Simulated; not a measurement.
Polarisabilities and homonuclear dispersion coefficients (atomic units). Code: a radial shooting solver on a logarithmic mesh with Libxc functionals. Model: non-relativistic Kohn-Sham, LB94 model potential, spin-polarised, spherical densities, point nucleus; open shells are filled with parallel spins first (spin-orbit coupling, left out, can overturn this in heavy ions). Response by self-consistent Sternheimer equations with the Hartree and adiabatic LDA kernel. For heavy and open-shell atoms this level of theory can miss by tens of per cent. "Uncoupled" leaves out the induced potential. Quadrupole and octupole values are given only where no p, d or f shell is open. The Sternheimer factor gamma scales a distant field gradient at the nucleus by 1 - gamma.

species      configuration  alpha1 (bohr^3)  alpha1, uncoupled  alpha2 (bohr^5)  alpha3 (bohr^7)     C6     C8  Sternheimer gamma  recommended alpha1
Mn            [Ar] 3d5 4s2            56.77              100.8                -                -  481.4      -                  -            68 +/- 9
Ni            [Ar] 3d8 4s2            36.78              65.76                -                -  261.6      -                  -            49 +/- 3
Te3+     [Kr] 4d10 5s2 5p1            10.59              19.29                -                -  54.72      -                  -                   -
Sr+               [Kr] 5s1            73.48              94.67                -                -  577.8      -                  -                   -
B2+               [He] 2s1            7.245              8.662            7.821            32.82  9.241  81.77              0.352                   -
Xe+      [Kr] 4d10 5s2 5p5            18.18              30.76                -                -  157.5      -                  -                   -
Sr3+     [Ar] 3d10 4s2 4p5            4.609              7.374                -                -  19.21      -                  -                   -
Te       [Kr] 4d10 5s2 5p4            37.24              60.02                -                -  401.1      -                  -            38 +/- 4

Recommended values: Schwerdtfeger and Nagle, table of static dipole polarisabilities (2023 update), measured or computed.

Beside tabulated values, note that relativity, absent from the non-relativistic runs, is large for the heavy elements.

Time and hardware: 8 timed runs behind this took 0.26 to 2.6 s of wall time each (median 1.7 s), on one thread (processor not recorded).
